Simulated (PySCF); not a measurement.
One change at a time: excitation energies

Method: TDDFT B3LYP/def2-SVPD, vertical, gas phase, core orbitals frozen in the response (PySCF 2.14.0, density-fitted response routines). Geometries: GFN2-xTB; one conformer of each isolated species. Triplets are in the Tamm–Dancoff approximation. 'Strongest' means the level of largest summed f among the lowest 8 singlets; it needn't be the same kind of state in each.

Parent: `CC(=O)CSC[SiH3]`, with lowest singlet excitation energy 4.06 eV, LUMO energy -1.13 eV, mean static polarisability 101.5 au, HOMO energy -6.43 eV, S1–T1 gap 0.50 eV, energy of the strongest computed level 6.49 eV. Its spectrum: 4.06 eV (f 0.016); 4.81 eV (f 0.005); 5.48 eV (f 0.009); 5.74 eV (f 0.003); 5.98 eV (f 0.005).

(1) Give the shifts from the parent for: ring closed by a new C-C bond (`O=C1CS[C@@H]([SiH3])C1`); O replaced by S (`CC(=S)CSC[SiH3]`); C replaced by Si (`O=C([SiH3])CSC[SiH3]`).

## Answers

(1) 

| change | SMILES | Δ S1 (eV) | Δ LUMO (eV) | Δ α (au) | Δ HOMO (eV) | Δ S1−T1 (eV) | Δ strongest (eV) |
| --- | --- | --- | --- | --- | --- | --- | --- |
| ring closed by a new C-C bond | O=C1CS[C@@H]([SiH3])C1 | +0.04 | -0.23 | -7.8 | +0.01 | -0.16 | -0.38 |
| O replaced by S | CC(=S)CSC[SiH3] | -1.59 | -1.23 | +20.7 | +0.31 | -0.06 | -1.12 |
| C replaced by Si | O=C([SiH3])CSC[SiH3] | -0.61 | -0.56 | +14.2 | -0.21 | +0.11 | -2.17 |

S1 falls most with O replaced by S (-1.59 eV), and it rises most with ring closed by a new C-C bond (+0.04 eV). S1 is simply the lowest singlet of each species and needn't be the same kind of state throughout.

Lowest levels of each derivative:
- `O=C1CS[C@@H]([SiH3])C1`: 4.10 eV (f 0.001); 4.33 eV (f 0.000); 4.99 eV (f 0.003)
- `CC(=S)CSC[SiH3]`: 2.46 eV (f 0.002); 3.48 eV (f 0.026); 5.26 eV (f 0.001)
- `O=C([SiH3])CSC[SiH3]`: 3.45 eV (f 0.002); 4.32 eV (f 0.024); 5.46 eV (f 0.002)

Cost: 4 timed runs behind this (TDDFT B3LYP/def2-SVPD; inputs of 15 to 17 atoms) took 72 to 99 s of wall time each, on one thread of Arm Neoverse N1. The hosts were shared with other jobs.
